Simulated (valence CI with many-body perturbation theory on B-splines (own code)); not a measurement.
## Energy levels of Cf XXVIII

Level of theory: valence CI with perturbative core correlation (CI+MBPT): three valence electrons over a frozen Dirac-Fock core [Xe] 4f14, a basis of 7 s, 7 p, 8 d, 6 f, 4 g, 1 h functions for each j, with the one-electron correlation potential Σ1 (screened to all orders), the two-electron term Σ2, the three-electron term Σ3, Breit, model QED; selected single and double excitations, second order for the rest, scaled by the run's own slope (own B-spline code, finite nucleus).

The last digits are not significant, and no measured levels were compared; by estimate large intervals hold to a few tenths of a per cent, small ones and those within an open d or f shell to about a per cent. Excitations out of the core, of the other parity, are not computed and may begin above about 93.9 eV (a cautious bound); beyond it only levels of the ground parity were kept, without lifetimes.

Levels 1 to 22 of 22, with energies above the lowest level, (5d3/2^3) J=3/2. "Leading %" is the weight of the configuration and term that name the level; weights of strongly mixed levels are sums over their largest components and can fall short. In the jj column 3d3/2^4 stands for four electrons in 3d with j = 3/2.

| No. | Configuration | Term | J | E (cm⁻¹) | Leading % | g | Leading jj |
| --- | --- | --- | --- | --- | --- | --- | --- |
| 1 | 5d³ | ⁴F | 3/2 | 0 | 45 | 0.722 | 5d3/2^3 (98 %) |
| 2 | 5d³ | ⁴F | 5/2 | 117310 | 82 | 1.059 | 5d3/2^2 5d5/2 (99 %) |
| 3 | 5d³ | ⁴P | 3/2 | 128720 | 39 | 1.185 | 5d3/2^2 5d5/2 (99 %) |
| 4 | 5d³ | ²G | 7/2 | 138450 | 49 | 1.047 | 5d3/2^2 5d5/2 (97 %) |
| 5 | 5d³ | ²H | 9/2 | 139370 | 47 | 1.041 | 5d3/2^2 5d5/2 (99 %) |
| 6 | 5d³ | ⁴P | 1/2 | 139510 | 58 | 1.829 | 5d3/2^2 5d5/2 (100 %) |
| 7 | 5d³ | ²D | 5/2 | 184190 | 43 | 1.253 | 5d3/2^2 5d5/2 (96 %) |
| 8 | 5d³ | ⁴F | 7/2 | 253300 | 66 | 1.125 | 5d3/2 5d5/2^2 (98 %) |
| 9 | 5d³ | ⁴F | 9/2 | 263340 | 51 | 1.139 | 5d3/2 5d5/2^2 (98 %) |
| 10 | 5d³ | ⁴P | 3/2 | 271400 | 41 | 1.121 | 5d3/2 5d5/2^2 (99 %) |
| 11 | 5d³ | ²P | 1/2 | 277160 | 58 | 1.503 | 5d3/2 5d5/2^2 (100 %) |
| 12 | 5d³ | ⁴P | 5/2 | 279540 | 41 | 1.298 | 5d3/2 5d5/2^2 (96 %) |
| 13 | 5d³ | ²H | 11/2 | 282800 | 100 | 1.089 | 5d3/2 5d5/2^2 (100 %) |
| 14 | 5d³ | ²D | 5/2 | 297220 | 46 | 1.095 | 5d3/2 5d5/2^2 (98 %) |
| 15 | 5d³ | ²F | 7/2 | 298920 | 78 | 1.092 | 5d3/2 5d5/2^2 (98 %) |
| 16 | 5d³ | ²D | 3/2 | 337160 | 79 | 0.889 | 5d3/2 5d5/2^2 (96 %) |
| 17 | 5d³ | ²G | 9/2 | 398680 | 50 | 1.166 | 5d5/2^3 (99 %) |
| 18 | 5d³ | ²D | 3/2 | 424010 | 43 | 1.138 | 5d5/2^3 (96 %) |
| 19 | 5d³ | ²D | 5/2 | 445040 | 60 | 1.171 | 5d5/2^3 (97 %) |
| 20 | 5d²6s | ⁴F | 3/2 | 1446500 | 75 | 0.511 | 5d3/2^2 6s (99 %) |
| 21 | 5d²6s | ⁴F | 5/2 | 1453200 | 38 | 1.028 | 5d3/2^2 6s (99 %) |
| 22 | 5d²6s | ⁴P | 1/2 | 1493500 | 52 | 2.100 | 5d3/2^2 6s (98 %) |

The ionisation energy to 5d² ³F2 of the next ion comes out as 779.43 eV (NIST: 778 ± 4 eV (theoretical)). All 22 levels together are meant to be complete up to 757240 cm⁻¹.

Run time: the calculation behind this needed 74 s on one thread of Intel Xeon at 2.3 GHz. The host was shared with other jobs.
